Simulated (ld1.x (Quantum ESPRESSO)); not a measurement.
# Scattering properties, PAW potential for protactinium

- Element: protactinium
- Generator: ld1.x (Quantum ESPRESSO) 7.5
- Type: PAW
- Functional: PBE
- Relativity: scalar-relativistic
- Frozen core: [Xe] 4f14 5d10 6s2
- Valence charge: 11
- Reference configuration: 5f2 6p6 6d1 7s0 7p0 (charge +2)
- Partial waves: 7s (bound, empty): rcut 2.05, rcutus 4.28 bohr; 7s channel at -0.5 Ry: rcut 2.05, rcutus 4.28 bohr; 6p (bound): rcut 2.55, rcutus 3.20 bohr; 7p (bound, empty): rcut 2.55, rcutus 3.20 bohr; 6d (bound): rcut 3.40, rcutus 4.40 bohr; 6d channel at 4.2 Ry: rcut 3.40, rcutus 4.40 bohr; 5f (bound): rcut 1.00, rcutus 1.25 bohr; 5f channel at 1.95 Ry: rcut 1.00, rcutus 1.25 bohr
- Local potential: all-electron potential smoothed inside 2.80 bohr (lloc = -1)
- Core correction: Bessel-smoothed model core inside 1.10 bohr
- Augmentation charge: BG, radius 0.85 bohr

The phase is arctan(r·u′/u) with u = r·R(r), unwrapped; energies in Ry, scanned from -5 to 5 Ry. A pole is an energy at which the radial function vanishes at the test radius. The pseudo phase is shifted by a multiple of π to meet the all-electron one at the reference energy, and phase errors are pseudo minus all-electron; the curves can meet again beyond the range given. Levels narrower than the energy grid can be missing from the lists of poles. Where the grid stepped over a known ghost or core level, its pole and its step of π were put in at the level’s energy.

```json
{"channel": "s", "radius (bohr)": "4.75", "reference energy (Ry)": "-1.08", "poles, all-electron": "-4.30, -0.78, 1.87", "poles, pseudo": "-3.56, -0.78, 1.55, 3.54", "unbroken range about the reference energy with phases within 0.05 rad": "-3.5 to 0.4", "phase error 1 Ry above the reference energy (rad)": "-0.000"}
{"channel": "d", "radius (bohr)": "4.75", "reference energy (Ry)": "-1.03", "poles, all-electron": "-0.93, 1.10, 4.33", "poles, pseudo": "-1.00, -0.41, 4.33", "unbroken range about the reference energy with phases within 0.05 rad": "-1.0 to -1.0", "phase error 1 Ry above the reference energy (rad)": "-1.740"}
{"channel": "f", "radius (bohr)": "4.75", "reference energy (Ry)": "-1.11", "poles, all-electron": "-1.10, 0.57, 2.99", "poles, pseudo": "-1.10, 0.57, 2.99", "unbroken range about the reference energy with phases within 0.05 rad": "below 4.4", "phase error 1 Ry above the reference energy (rad)": "+0.003"}
```

Note: ghost states, extra bound levels that the all-electron valence spectrum of the same l lacks: s at -48.5 eV, d at -12.3 eV (p not tested). A true bound ghost makes a file unfit for plane-wave use. Its overlap operator is not positive definite in a basis up to 400 Ry (lowest eigenvalue p -0.20), so the file is unfit for use: the generalised eigenproblem breaks down once the basis is large enough, and its test numbers describe a broken file.

Phases in the d channel:

```
E (Ry)  all-electron  pseudo
 -5.00         1.468   1.468
 -4.74         1.465   1.464
 -4.48         1.461   1.460
 -4.22         1.457   1.456
 -3.96         1.452   1.451
 -3.70         1.447   1.445
 -3.44         1.441   1.438
 -3.18         1.434   1.430
 -2.92         1.426   1.420
 -2.66         1.416   1.407
 -2.40         1.403   1.390
 -2.14         1.386   1.366
 -1.88         1.362   1.326
 -1.62         1.323   1.250
 -1.36         1.232   1.016
 -1.10         0.002  -0.689
 -0.84        -1.677  -4.465
 -0.58        -1.834  -4.660
 -0.32        -2.047  -4.731
 -0.06        -2.836  -4.774
  0.20        -4.181  -4.808
  0.46        -4.507  -4.840
  0.72        -4.624  -4.875
  0.98        -4.690  -4.921
  1.24        -4.738  -4.987
  1.50        -4.782  -5.105
  1.76        -4.835  -5.375
  2.02        -4.915  -6.198
  2.28        -5.101  -7.172
  2.54        -6.034  -7.504
  2.80        -7.392  -7.638
  3.06        -7.642  -7.709
  3.32        -7.731  -7.755
  3.58        -7.779  -7.788
  3.84        -7.811  -7.813
  4.10        -7.835  -7.835
  4.36        -7.856  -7.856
  4.62        -7.875  -7.878
  4.88        -7.896  -7.905
```

Cost: the calculation behind this took 2.2 s (wall time) on one thread (processor not recorded).
